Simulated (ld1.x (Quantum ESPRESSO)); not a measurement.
**Scattering properties, RRKJ potential for Cd**

* Element: cadmium
* Generator: ld1.x (Quantum ESPRESSO) 7.5
* Type: norm-conserving RRKJ (Kleinman–Bylander form)
* Functional: LDA (PZ)
* Relativity: scalar-relativistic
* Frozen core: [Ar] 3d10
* Valence charge: 20
* Reference configuration: 4s2 4p6 4d10 5s2 5p0
* Partial waves: 4s (bound): rc 1.55 bohr; 4d (bound): rc 1.80 bohr; 4p (bound): rc 1.05 bohr
* Local potential: the p channel
* Core correction: Bessel-smoothed model core inside 1.10 bohr

Occupied shells without a wave of their own: 5s. They enter only through the test configuration that unscreens the potential, and ld1.x also counts them in the model core charge.

The phase is arctan(r·u′/u) with u = r·R(r), unwrapped; energies in Ry, scanned from -10 to 5 Ry. A pole is an energy at which the radial function vanishes at the test radius. The pseudo phase is shifted by a multiple of π to meet the all-electron one at the reference energy, and phase errors are pseudo minus all-electron; the curves can meet again beyond the range given. Levels narrower than the energy grid can be missing from the lists of poles.

```csv
channel,radius (bohr),reference energy (Ry),"poles, all-electron","poles, pseudo",unbroken range about the reference energy with phases within 0.05 rad,phase error 1 Ry above the reference energy (rad)
s,1.96,-7.78,-7.68,"-7.68, 3.63",below -1.7,-0.001
p,1.96,-4.92,-4.71,-4.71,below 1.5,-0.000
d,1.96,-0.87,-0.13,-0.12,below 3.3,+0.002
```

The potential misses its own reference levels by up to 1.1 eV, so it is not fit for use. ld1.x takes every shell without a wave as core, so the model core holds the 5s electrons as well and exchange and correlation see them twice. This cancels in the reference configuration, but the file is broken for other ones, and its errors say nothing about a proper core correction.

Phases in the d channel:

| E (Ry) | all-electron | pseudo |
| --- | --- | --- |
| -10.00 | 1.408 | 1.408 |
| -9.76 | 1.406 | 1.406 |
| -9.52 | 1.403 | 1.403 |
| -9.28 | 1.401 | 1.401 |
| -9.04 | 1.399 | 1.399 |
| -8.80 | 1.396 | 1.396 |
| -8.56 | 1.394 | 1.394 |
| -8.32 | 1.391 | 1.391 |
| -8.08 | 1.388 | 1.388 |
| -7.84 | 1.385 | 1.385 |
| -7.60 | 1.382 | 1.382 |
| -7.36 | 1.379 | 1.379 |
| -7.12 | 1.375 | 1.375 |
| -6.88 | 1.372 | 1.372 |
| -6.64 | 1.368 | 1.368 |
| -6.40 | 1.363 | 1.363 |
| -6.16 | 1.359 | 1.359 |
| -5.92 | 1.354 | 1.354 |
| -5.68 | 1.349 | 1.349 |
| -5.44 | 1.343 | 1.343 |
| -5.20 | 1.337 | 1.337 |
| -4.96 | 1.330 | 1.331 |
| -4.72 | 1.323 | 1.323 |
| -4.48 | 1.315 | 1.315 |
| -4.24 | 1.305 | 1.306 |
| -4.00 | 1.295 | 1.295 |
| -3.76 | 1.283 | 1.283 |
| -3.52 | 1.269 | 1.269 |
| -3.28 | 1.252 | 1.253 |
| -3.04 | 1.232 | 1.233 |
| -2.80 | 1.207 | 1.208 |
| -2.56 | 1.174 | 1.175 |
| -2.32 | 1.130 | 1.131 |
| -2.08 | 1.066 | 1.067 |
| -1.84 | 0.963 | 0.965 |
| -1.60 | 0.774 | 0.777 |
| -1.36 | 0.363 | 0.366 |
| -1.12 | -0.428 | -0.427 |
| -0.88 | -1.054 | -1.054 |
| -0.64 | -1.336 | -1.336 |
| -0.40 | -1.478 | -1.477 |
| -0.16 | -1.563 | -1.561 |
| 0.08 | -1.621 | -1.619 |
| 0.32 | -1.665 | -1.662 |
| 0.56 | -1.700 | -1.697 |
| 0.80 | -1.732 | -1.728 |
| 1.04 | -1.760 | -1.755 |
| 1.28 | -1.788 | -1.781 |
| 1.52 | -1.815 | -1.807 |
| 1.76 | -1.843 | -1.834 |
| 2.00 | -1.874 | -1.862 |
| 2.24 | -1.907 | -1.892 |
| 2.48 | -1.945 | -1.925 |
| 2.72 | -1.989 | -1.964 |
| 2.96 | -2.042 | -2.008 |
| 3.20 | -2.106 | -2.061 |
| 3.44 | -2.188 | -2.126 |
| 3.68 | -2.293 | -2.207 |
| 3.92 | -2.433 | -2.311 |
| 4.16 | -2.619 | -2.446 |
| 4.40 | -2.862 | -2.623 |
| 4.64 | -3.152 | -2.850 |
| 4.88 | -3.451 | -3.118 |

Timing: the run behind this took 4 s of wall time on one thread (processor not recorded).
